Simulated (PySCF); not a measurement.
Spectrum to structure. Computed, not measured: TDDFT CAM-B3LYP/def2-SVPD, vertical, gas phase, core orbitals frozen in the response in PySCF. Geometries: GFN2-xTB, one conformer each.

```
state  λ (nm)       f
   S1   231.4  0.0001
   S2   220.2   0.316
   S3   198.6  0.0014
   S4   187.3  0.0012
   S5   173.8   0.024
   S6   167.5   0.013
   S7   163.0  0.0031
   S8   161.1   0.497
```

Triplets computed (Tamm–Dancoff): 3.48, 5.06, 5.68 eV.

Question: Which structure fits?
A. `[H]/P=C\C=C`
B. `C[SiH2][C@@H](C)O[SiH3]`
C. `C=C1CC(C)C1`
D. `C=CC#CC`

Answer: D. Its S1 lies at 5.36 eV; the nearest of the others has S1 at 4.59 eV. S1 is HOMO-1→LUMO (96%). Löwdin shares by element: HOMO carbon 87% or more; LUMO carbon 80% or more (atoms not listed hold the other 20%). At the same level the other candidates give, for their lowest levels:
- `C=C1CC(C)C1`: 181 nm (f 0.246); 179 nm (f 0.089); 166 nm (f 0.000); 163 nm (f 0.029); 157 nm (f 0.007); T1 4.26 eV; HOMO -8.35, LUMO 1.31 eV
- `[H]/P=C\C=C`: 270 nm (f 0.012); 265 nm (f 0.554); 195 nm (f 0.007); 190 nm (f 0.000); 187 nm (f 0.026); T1 2.14 eV; HOMO -7.92, LUMO -1.08 eV
- `C[SiH2][C@@H](C)O[SiH3]`: 174 nm (f 0.016); 171 nm (f 0.002); 161 nm (f 0.018); 158 nm (f 0.012); 153 nm (f 0.022); T1 6.87 eV; HOMO -9.09, LUMO 1.10 eV

Run times: 4 timed runs behind this (TDDFT CAM-B3LYP/def2-SVPD; inputs of 9 to 18 atoms) took 7.6 to 51 s of wall time each, on one thread of Arm Neoverse V2 (where recorded). Some hosts were shared with other jobs, which can slow a run.
